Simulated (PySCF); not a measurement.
# Substituent chemical shifts

Parent skeleton `[SiH3:1][CH:2]=[CH:3][SiH3:4]`; one hydrogen on atom 2 is replaced by X. Hydrogens on one atom are averaged.

Computed data (PySCF): PBE0/pcSseg-1 with gauge-including orbitals, GFN2-xTB geometry. A single conformation, gas phase, non-relativistic, averaged over atoms made equivalent by symmetry, fast rotation or ring inversion.

δ = σ(ref) − σ, references computed at the same level: TMS for 29Si, 13C, 1H.

Parent (X = H): Si1 -85.0, C2 152.8, C3 152.8, Si4 -85.0, H(Si1) 4.21, H(C3) 7.30, H(Si4) 4.21 ppm. Effects are Δδ = δ(X) − δ(H), positive for deshielding.

Known members:
| X | Si1 | C2 | C3 | Si4 | H(Si1) | H(C3) | H(Si4) |
| --- | --- | --- | --- | --- | --- | --- | --- |
| cPr | +8.7 | +19.2 | -14.5 | -6.7 | -0.23 | -0.85 | +0.02 |
| CN | +10.7 | -18.9 | +18.3 | +1.5 | +0.17 | +0.78 | +0.05 |
| nPr | +12.6 | +17.8 | -10.1 | -6.0 | -0.05 | -0.76 | -0.03 |
| C(S)CH3 | +17.7 | +8.7 | +23.7 | -4.5 | +0.27 | +0.37 | +0.13 |
| Ph | +8.1 | +20.6 | -7.8 | -0.5 | +0.10 | -0.52 | +0.07 |

Four more derivatives gave (Δδ, ppm):
```tsv
compound	Si1	C2	C3	Si4	H(Si1)	H(C3)	H(Si4)
1	-6.5	+15.9	-29.4	+1.0	+0.41	-0.78	+0.08
2	+14.5	+21.9	-16.0	-8.2	+0.06	-0.51	-0.21
3	+6.9	+26.8	-56.7	-1.9	+0.02	-2.34	+0.01
4	+4.1	+22.5	-37.5	-3.4	+0.02	-2.08	-0.05
```

Question: Their substituents are CH2F, NMe2, OC2H5, OCHO. Which is which?

Answer: 1: X = OCHO (O=CO/C([SiH3])=C/[SiH3]); 2: X = CH2F (FC/C([SiH3])=C\[SiH3]); 3: X = OC2H5 (CCO/C([SiH3])=C/[SiH3]); 4: X = NMe2 (CN(C)/C([SiH3])=C\[SiH3]).

Cost: 10 timed runs behind this (PBE0/pcSseg-1 NMR shielding; inputs of 12 to 22 atoms) needed 9.3 s to 1.9 min of wall time each (median 51 s), on one thread of Arm Neoverse N1 or Arm Neoverse V2 (where recorded). Some hosts were shared with other jobs.
